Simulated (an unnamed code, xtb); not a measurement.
# Isomers of C3H8Cl2Si2 in order of energy

3 gas-phase structures of C3H8Cl2Si2, from a drawn sample of its isomers (lower ones may exist). Each was relaxed with GFN2-xTB; where two conformers were screened, the lower at r2SCAN-D4/def2-SVP is listed:

A. `ClC[Si]1(Cl)C[SiH2]C1`, a singlet
B. `Cl[C@@H]1CC[SiH2][Si@H]1Cl`, a singlet
C. `C/C([SiH3])=C(\Cl)[SiH2]Cl`, a singlet

**Question.** Which do you expect lowest at r2SCAN-D4/def2-SVP, and how would the others follow?

**Answer.** Calculated order at r2SCAN-D4/def2-SVP: A (0.0), B (32.3), C (131.3) kJ/mol.

Energies above the lowest of each column, in kJ/mol; the last columns are at PBE-D3(BJ)/def2-SVP geometries:

```
structure  GFN2-xTB  HF/STO-3G  r2SCAN-D4/def2-SVP  PBE-D3(BJ)/def2-SVP  CCSD(T)/def2-SVP + ΔMP2/def2-TZVPP
        A      92.2        8.9                 0.0                  0.0                                 0.0
        B       0.0        0.0                32.3                 24.8                                49.6
        C      22.9      199.5               131.3                128.5                               137.0
```

CCSD(T)/def2-SVP + ΔMP2/def2-TZVPP puts A lowest; GFN2-xTB picks B, HF/STO-3G picks B. Some further structures that were screened fall inside this span and aren't listed. Flexible structures stand in one conformer each, not always the lowest. The ΔMP2 step shifts differences by up to 29.6 kJ/mol, which makes them less sure. ΔMP2 is the change of the MP2 energy from the smaller to the larger basis.

Programs: unnamed code, xtb 6.7.1.

Wall times with 15 atoms in the input: unnamed code (15 runs), 0.26 s to 1.9 min each. They ran on 4 threads of Arm Neoverse V1. Each time covers all that its run computed. The hosts were shared, and the unnamed code was a development build.
